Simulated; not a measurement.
# Nudged elastic band run: CH5AlOSi

Input:

```yaml
crystal:
  periodic: [false, false, false]
  atoms:
    - { symbol: O, position_ang: [-1.422309, 1.364047, -0.597765] }
    - { symbol: C, position_ang: [-0.151699, 1.514444, -0.230937] }
    - { symbol: Si, position_ang: [1.032489, 0.287729, 0.277758] }
    - { symbol: Al, position_ang: [0.172187, -1.913036, 0.285733] }
    - { symbol: H, position_ang: [-1.673224, 0.428586, -0.559898] }
    - { symbol: H, position_ang: [0.128987, 2.576838, -0.275332] }
    - { symbol: H, position_ang: [2.344101, 0.913592, 0.599423] }
    - { symbol: H, position_ang: [-1.362097, -1.92467, -0.178272] }
    - { symbol: H, position_ang: [0.931555, -3.24754, 0.67928] }
basis:
  gaussian: { orbitals: def2-SVP }
hamiltonian:
  xc: pbe0
neb:
  order_check: false
  images: 5
  f_tol: 0.05
  max_iterations: 60
  final_atoms:
    - { symbol: O, position_ang: [-1.42329339, 1.36702034, -0.59878624] }
    - { symbol: C, position_ang: [-0.15248369, 1.51448965, -0.23109992] }
    - { symbol: Si, position_ang: [1.03141472, 0.28684126, 0.27555132] }
    - { symbol: Al, position_ang: [0.17338839, -1.91389808, 0.28646025] }
    - { symbol: H, position_ang: [-1.67562814, 0.43167969, -0.56227216] }
    - { symbol: H, position_ang: [0.12959769, 2.57668426, -0.27351239] }
    - { symbol: H, position_ang: [2.34232966, 0.91299733, 0.59932934] }
    - { symbol: H, position_ang: [0.93571311, -3.24650942, 0.68167581] }
    - { symbol: H, position_ang: [-1.36104836, -1.92931503, -0.177356] }
  initial_path:
    images:
      - { positions_ang: [[-1.422309, 1.364047, -0.597765], [-0.151699, 1.514444, -0.230937], [1.032489, 0.287729, 0.277758], [0.172187, -1.913036, 0.285733], [-1.673224, 0.428586, -0.559898], [0.128987, 2.576838, -0.275332], [2.344101, 0.913592, 0.599423], [-1.362097, -1.92467, -0.178272], [0.931555, -3.24754, 0.67928]] }
      - { positions_ang: [[-1.45243078, 1.41785941, -0.45866662], [-0.14889269, 1.55716021, -0.19181672], [1.02454828, 0.28761583, 0.19371117], [0.17517921, -1.92506215, 0.24104582], [-1.70355905, 0.48439113, -0.41695455], [0.12945251, 2.61346595, -0.23976926], [2.35414626, 0.89081346, 0.42287799], [-0.92772648, -2.24238911, -0.48188064], [0.54927274, -3.08386472, 0.93144282]] }
      - { positions_ang: [[-1.48255257, 1.47167182, -0.31956824], [-0.14608638, 1.59987641, -0.15269644], [1.01660757, 0.28750266, 0.10966433], [0.17817143, -1.93708831, 0.19635863], [-1.7338941, 0.54019625, -0.2740111], [0.12991803, 2.6500939, -0.20420653], [2.36419151, 0.86803491, 0.24633298], [-0.49335595, -2.56010821, -0.78548928], [0.16699048, -2.92018943, 1.18360565]] }
      - { positions_ang: [[-1.51267435, 1.52548422, -0.18046986], [-0.14328008, 1.64259262, -0.11357616], [1.00866685, 0.28738949, 0.0256175], [0.18116364, -1.94911446, 0.15167145], [-1.76422916, 0.59600138, -0.13106764], [0.13038354, 2.68672185, -0.16864379], [2.37423677, 0.84525637, 0.06978797], [-0.05898543, -2.87782732, -1.08909793], [-0.21529179, -2.75651415, 1.43576847]] }
      - { positions_ang: [[-1.4828807, 1.47266293, -0.31990865], [-0.14634795, 1.59989163, -0.15275075], [1.01624947, 0.28720675, 0.10892877], [0.17857189, -1.93737567, 0.19660105], [-1.73469548, 0.54122748, -0.27480248], [0.13012159, 2.65004265, -0.20359999], [2.36360106, 0.86783669, 0.24630176], [0.27258075, -3.00072135, -0.49884002], [-0.59721064, -2.48078111, 0.89806031]] }
      - { positions_ang: [[-1.45308705, 1.41984163, -0.45934745], [-0.14941582, 1.55719064, -0.19192534], [1.0238321, 0.28702401, 0.19224005], [0.17598014, -1.92563688, 0.24153065], [-1.70516181, 0.48645359, -0.41853732], [0.12985964, 2.61336345, -0.23855619], [2.35296536, 0.89041701, 0.42281555], [0.60414693, -3.12361538, 0.0914179], [-0.9791295, -2.20504807, 0.36035216]] }
      - { positions_ang: [[-1.42329339, 1.36702034, -0.59878624], [-0.15248369, 1.51448965, -0.23109992], [1.03141472, 0.28684126, 0.27555132], [0.17338839, -1.91389808, 0.28646025], [-1.67562814, 0.43167969, -0.56227216], [0.12959769, 2.57668426, -0.27351239], [2.34232966, 0.91299733, 0.59932934], [0.93571311, -3.24650942, 0.68167581], [-1.36104836, -1.92931503, -0.177356]] }
```

Command:

```bash
$ dft run input.yaml --threads 1 --pin off --max-ram 2048MiB --backend cpu --events-out ev --progress --plain --runs-dir out
```

Output, in part (warnings, iteration lines, the closing report on the highest movable image, with atoms numbered from 0):

```
NEB end point (image 0): max|allowed force component| = 1.389e-2 eV/Å (the criterion of neb.relax_end_points is 1.000e-2)
NEB end point (image 6): max|allowed force component| = 8.189e-3 eV/Å (the criterion of neb.relax_end_points is 1.000e-2)
NEB iter   1: max|band force component| = 1.110e1 eV/Å  barrier→ = 4.0809 eV  barrier← = 4.0809 eV  Δτ_max = 0.1988 Å  (186 SCF iters)
NEB iter   2: max|band force component| = 4.816e0 eV/Å  barrier→ = 1.4349 eV  barrier← = 1.4349 eV  Δτ_max = 0.1943 Å  (149 SCF iters)
NEB iter   3: max|band force component| = 1.764e0 eV/Å  barrier→ = 0.7087 eV  barrier← = 0.7087 eV  Δτ_max = 0.1988 Å  (148 SCF iters)
NEB iter   4: max|band force component| = 6.061e-1 eV/Å  barrier→ = 0.3849 eV  barrier← = 0.3849 eV  Δτ_max = 0.0946 Å  (147 SCF iters)
NEB iter   5: max|band force component| = 3.446e-1 eV/Å  barrier→ = 0.3839 eV  barrier← = 0.3839 eV  CI = image 3  Δτ_max = 0.0576 Å  (131 SCF iters)
NEB iter   6: max|band force component| = 1.870e-1 eV/Å  barrier→ = 0.3834 eV  barrier← = 0.3834 eV  CI = image 3  Δτ_max = 0.0770 Å  (131 SCF iters)
NEB iter   7: max|band force component| = 6.196e-2 eV/Å  barrier→ = 0.3833 eV  barrier← = 0.3833 eV  CI = image 3  Δτ_max = 0.0462 Å  (129 SCF iters)
NEB iter   8: max|band force component| = 4.695e-2 eV/Å  barrier→ = 0.3833 eV  barrier← = 0.3833 eV  CI = image 3  Δτ_max = 0.0000 Å  (263 SCF iters)
Total energy: -17620.68818939 eV, -647.5483472285 hartree
Atom 0 at    -1.552961     1.762057    -0.197849 Å, force    -0.003266     0.003365    -0.000486 eV/Å
Atom 1 at    -0.216079     1.641895    -0.117040 Å, force     0.000461    -0.002541    -0.000221 eV/Å
Atom 2 at     0.851813     0.256213     0.032086 Å, force     0.001007    -0.001535    -0.000498 eV/Å
Atom 3 at     0.248616    -2.101161     0.147910 Å, force     0.001200    -0.000482     0.000753 eV/Å
Atom 4 at    -1.969624     0.893502    -0.164780 Å, force     0.002105    -0.001356     0.000068 eV/Å
Atom 5 at     0.251999     2.634926    -0.155488 Å, force     0.000079     0.001538     0.000113 eV/Å
Atom 6 at     2.275088     0.701544     0.079688 Å, force    -0.000198     0.000773     0.000465 eV/Å
Atom 7 at     0.127420    -2.980321    -1.173347 Å, force    -0.001249     0.000662     0.001042 eV/Å
Atom 8 at    -0.016282    -2.808665     1.548809 Å, force    -0.000141    -0.000425    -0.001237 eV/Å
Dipole moment:    -0.098431    -0.228186     0.008918 e Å
```

The forces met the threshold. A vibrational analysis at the climbing image gives one clearly imaginary mode, 266i cm⁻¹: a first-order saddle point.

Final band (atoms are numbered from 1 in the order of the input):

| image | path coordinate (Å) | energy (eV) | dihedral C2–Si3–Al4–H8 (°) |
| --- | --- | --- | --- |
| 0 | 0.00 | 0.00 | 0 |
| 1 | 1.01 | 0.07 | 25 |
| 2 | 2.02 | 0.26 | 58 |
| 3 | 3.03 | 0.38 | 90 |
| 4 | 4.03 | 0.26 | 123 |
| 5 | 5.04 | 0.07 | 154 |
| 6 | 6.04 | 0.00 | -180 |

Run time: 2.5 min on 1 thread of Arm Neoverse V2, on a shared host, peak memory 0.19 GiB.
